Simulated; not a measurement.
Reaction (isomerisation): `C[NH+](C)[GaH3-]` → `[CH3][GaH-]([CH3])[NH3+]`

Program: an electronic-structure code. Geometries: PBE0-D4/def2-TZVP. ΔE: electronic, gas phase. CBS: MP2 limit from def2 TZ/QZ plus the TZ coupled-cluster correction, frozen cores. DFT in def2-TZVPP. For Ga outer-core shells are correlated without core-valence functions, which leaves a few kJ/mol of doubt a bond. Scalar relativity is left out up to krypton. Each species was taken in one conformer, which may not be the lowest.

Question: Is it downhill or uphill in electronic energy at CCSD(T)/CBS, and by how much? (Estimate.)

Answer: the program gave: Downhill: ΔE = -1.10 eV.

Question: What do these levels give: revPBE-D4, BHLYP-D4, revPBE, BLYP, r2SCAN0, LC-ωPBE, RPA@PBE/def2-TZVPP, CCSD/def2-SVP, CCSD(T)/def2-SVP, SCS-MP2/def2-QZVPP, HF/CBS(def2), MP2/CBS(def2)? (An estimate is asked.)

Answer: the program gave: revPBE-D4 -0.96, BHLYP-D4 -0.98, revPBE -1.14, BLYP -1.08, r2SCAN0 -1.07, LC-ωPBE -1.04, RPA@PBE/def2-TZVPP -0.98, CCSD/def2-SVP -0.80, CCSD(T)/def2-SVP -0.79, SCS-MP2/def2-QZVPP -1.09, HF/CBS(def2) -0.91, MP2/CBS(def2) -1.20 eV.

Largest T1 diagnostic among the species: 0.011.

At CCSD(T), def2-SVP lies +0.31 eV from the extrapolated value and def2-TZVPP +0.03 eV. Leaving LDA and LC-ωPBE aside and taking each functional with its dispersion term where it has one, the values, not all of them listed here, spread over 0.18 eV, from B2PLYP to B97M-V. LDA lies +0.19 eV from PBE without D4.

Wall-clock times of runs on species here (14 atoms): LC-wPBE/def2-TZVPP single point, 3.1 s; PBE-D4/def2-TZVPP single point (2 runs), 3 to 6.5 s each; PBE0-D4/def2-TZVP relaxation (2 runs), 24 to 47 s each; CCSD(T)/def2-TZVPP single point (2 runs), 5 to 5.3 min each. They ran on 4 threads of Arm Neoverse V1 (where recorded). Some hosts were shared with other jobs. The program was a development build.
